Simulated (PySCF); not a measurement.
**`OB(O)C1=CC=CC(F)=C1`, C6H6BFO2**

Geometry:
| atom | x (Å) | y (Å) | z (Å) |
| --- | --- | --- | --- |
| O1 | 2.859 | 0.513 | 0.256 |
| B2 | 1.872 | -0.412 | 0.081 |
| O3 | 2.232 | -1.701 | -0.146 |
| C4 | 0.338 | -0.069 | 0.130 |
| C5 | -0.139 | 1.240 | 0.293 |
| C6 | -1.505 | 1.512 | 0.333 |
| C7 | -2.428 | 0.476 | 0.210 |
| C8 | -1.955 | -0.822 | 0.046 |
| F9 | -2.834 | -1.816 | -0.075 |
| C10 | -0.598 | -1.106 | 0.005 |
| H11 | 2.531 | 1.400 | 0.430 |
| H12 | 3.190 | -1.807 | -0.151 |
| H13 | 0.560 | 2.078 | 0.388 |
| H14 | -1.859 | 2.537 | 0.460 |
| H15 | -3.504 | 0.654 | 0.237 |
| H16 | -0.268 | -2.138 | -0.126 |

Method used: quadratic response CAM-B3LYP/aug-cc-pVDZ first hyperpolarisability, Taylor convention, gas phase in PySCF. Geometry: PBE0-D3(BJ)/def2-SVP.

What is the first hyperpolarisability, and how does it disperse?

In 10⁻³⁰ esu, Taylor convention; the vector part is βᵢ = ⅓ Σⱼ (βᵢⱼⱼ + βⱼᵢⱼ + βⱼⱼᵢ); β∥ is 3/5 of the vector part along the dipole, the dipole points from − to +:
```tsv
process	λ (nm)	β vector norm	β∥	β HRS	depolarisation ratio
static β(0;0,0)	∞	2.12	-1.14	0.80	7.32
second harmonic β(−2ω;ω,ω)	1907	2.21	-1.18	0.84	7.35
Pockels β(−ω;ω,0)	1907	2.15	-1.15	–	–
second harmonic β(−2ω;ω,ω)	1064	2.46	-1.30	0.93	7.42
Pockels β(−ω;ω,0)	1064	2.22	-1.19	–	–
```

Which lowest excitations, dipole and polarisabilities go with it?

S1 5.13 eV (f = 0.025); S2 5.82 eV (f = 0.081); S3 6.29 eV (f = 0.004); dipole 2.47 D; isotropic α 90.8 au static, 91.1 au at 1907 nm, 91.8 au at 1064 nm, 92.1 au at 953.5 nm, 95.4 au at 532 nm.

Timing: the PySCF run behind this (16 atoms in its input) needed 87 s on one thread of Arm Neoverse V1, with a peak memory of 1.2 GiB. The host was shared, so the time is rough.
